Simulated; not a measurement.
Fr XLI, 47 electrons, occupied as [Kr] 4d10 4f1. Method: scalar-relativistic Kohn-Sham, PBEsol, spin-polarised, spherical densities, finite nucleus; open shells are filled with parallel spins first (spin-orbit coupling, left out, can overturn this in heavy ions); Fermi nuclear charge, rms radius 5.6951 fm; computed with a radial shooting solver on a logarithmic mesh with Libxc functionals.

Normalised radial functions P(r) = r R(r), r in bohr:

r,4s down,4f up
0.0007354,0.2144,0.0000
0.0009349,0.2529,0.0000
0.001188,0.2965,0.0000
0.001511,0.3448,0.0000
0.001921,0.3969,0.0000
0.002442,0.4506,0.0000
0.003104,0.5026,0.0000
0.003977,0.5484,0.0000
0.005056,0.5765,0.0000
0.006428,0.5770,0.0001
0.008171,0.5353,0.0002
0.01039,0.4357,0.0004
0.01321,0.2643,0.0009
0.01679,0.0171,0.0022
0.02134,-0.2895,0.0051
0.02713,-0.6054,0.0116
0.03449,-0.8385,0.0258
0.04384,-0.8648,0.0552
0.05574,-0.5745,0.1133
0.07085,0.0397,0.2210
0.09007,0.7856,0.4051
0.1145,1.2613,0.6883
0.1456,1.0391,1.0676
0.1865,-0.0138,1.4961
0.2371,-1.3118,1.8115
0.3015,-2.0605,1.8666
0.3832,-1.8548,1.5787
0.4872,-1.0748,1.0462
0.6193,-0.3927,0.5097
0.7873,-0.0839,0.1679
1.001,-0.0093,0.0333

4s down: eigenvalue -2619.9 eV, 3 radial nodes at r = 0.0170, 0.0699, 0.186 bohr, <r> = 0.331 bohr, 90 % of the charge inside 0.469 bohr. 4f up: eigenvalue -1751.3 eV, 0 radial nodes, <r> = 0.326 bohr, 90 % of the charge inside 0.486 bohr.

Time and hardware: the calculation behind this took 0.2 s on one thread (processor not recorded).
